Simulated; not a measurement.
Values are calculated unless marked as measured or tabulated.
All-electron atom: the protactinium ion Pa3+ in [Rn] 5f2 (the NIST ground configuration). Code: a radial shooting solver on a logarithmic mesh with Libxc functionals. Model: Dirac Kohn-Sham, BLYP, spin-unpolarised, spherical densities, point nucleus; open shells fill j = l - 1/2 first.

Unscreened Slater integrals over Kohn-Sham orbitals (hartree). Large and small components are both included. Empty in this configuration: 5f7/2.

integral,value
"F0(5f5/2,5f5/2)",0.61477
"F2(5f5/2,5f5/2)",0.30144
"F4(5f5/2,5f5/2)",0.19449
"F0(5f5/2,6p3/2)",0.52122
"F2(5f5/2,6p3/2)",0.24100
"G2(5f5/2,6p3/2)",0.17312
"G4(5f5/2,6p3/2)",0.12585
"F0(5f5/2,6p1/2)",0.56423
"G2(5f5/2,6p1/2)",0.21651
"F0(5f5/2,6s1/2)",0.60113
"G3(5f5/2,6s1/2)",0.20432
"F0(5f5/2,5f7/2)",0.60733
"F2(5f5/2,5f7/2)",0.29748
"F4(5f5/2,5f7/2)",0.19181
"G2(5f5/2,5f7/2)",0.29721
"G4(5f5/2,5f7/2)",0.19167
"G6(5f5/2,5f7/2)",0.13974
"F0(6p3/2,6p3/2)",0.47523
"F2(6p3/2,6p3/2)",0.26086
"F0(6p3/2,6p1/2)",0.50189
"G2(6p3/2,6p1/2)",0.26115
"F0(6p3/2,6s1/2)",0.52261
"G1(6p3/2,6s1/2)",0.31188
"F0(6p3/2,5f7/2)",0.51715
"F2(6p3/2,5f7/2)",0.24170
"G2(6p3/2,5f7/2)",0.17730
"G4(6p3/2,5f7/2)",0.12831
"F0(6p1/2,6p1/2)",0.53603
"F0(6p1/2,6s1/2)",0.56338
"G1(6p1/2,6s1/2)",0.38665
"F0(6p1/2,5f7/2)",0.55899
"G4(6p1/2,5f7/2)",0.15589
"F0(6s1/2,6s1/2)",0.59686
"F0(6s1/2,5f7/2)",0.59475
"G3(6s1/2,5f7/2)",0.20488
"F0(5f7/2,5f7/2)",0.60015
"F2(5f7/2,5f7/2)",0.29383
"F4(5f7/2,5f7/2)",0.18938
"F6(5f7/2,5f7/2)",0.13803

Cost: the calculation behind this took 0.28 s of wall time on one thread (processor not recorded).
